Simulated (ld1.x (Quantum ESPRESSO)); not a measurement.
## PBE ultrasoft dataset for Es (Z = 99), scalar-relativistic all-electron reference.

Es, ultrasoft, made with ld1.x (Quantum ESPRESSO) 7.5 (PBE, scalar-relativistic). Core [Xe] 4f14 5d10 6s2, reference 5f11 6p6 6d0 7s1.5 7p0 (charge +0.5). Waves: 7s (bound): rcut 2.40, rcutus 2.75 bohr; 7s channel at 4.05 Ry: rcut 2.40, rcutus 2.75 bohr; 6p (bound): rcut 2.15, rcutus 2.75 bohr; 7p (bound, empty): rcut 2.15, rcutus 2.75 bohr; 6d (bound, empty): rcut 1.00, rcutus 1.05 bohr; 6d channel at 0.6 Ry: rcut 1.00, rcutus 1.05 bohr; 5f (bound): rcut 0.80, rcutus 1.10 bohr; 5f channel at 0.6 Ry: rcut 0.80, rcutus 1.10 bohr. Local part: all-electron potential smoothed inside 0.80 bohr (lloc = -1). Core correction: none. Augmentation charge: PSQ, radius 0.60 bohr.

All-electron outer shells of the reference configuration (PBE, scalar-relativistic, ld1.x):

```
shell  level (eV)  outermost node (bohr)  outermost maximum (bohr)
   5d     -134.68                   0.38                      0.69
   6s      -61.40                   0.67                      1.17
   6p      -27.76                   0.77                      1.43
   5f       -7.74                   0.38                      0.84
   7s       -6.64                   1.53                      3.13
   6d       -3.32                   0.93                      2.32
   7p       -2.87                   2.01                      4.62
```

(1) Is a potential produced?

## Answers

(1) No. ld1.x (Quantum ESPRESSO) 7.5 stopped with "run_pseudo: Errors in PS-KS equation": the pseudo-atom solver did not find the valence states with the expected number of nodes, which is the usual sign of a ghost state. Before that it printed "Warning: n=1, l=0 expected 0 nodes, found 1".

Time and hardware: the calculation behind this lasted 2.5 s of wall time on one thread (processor not recorded).
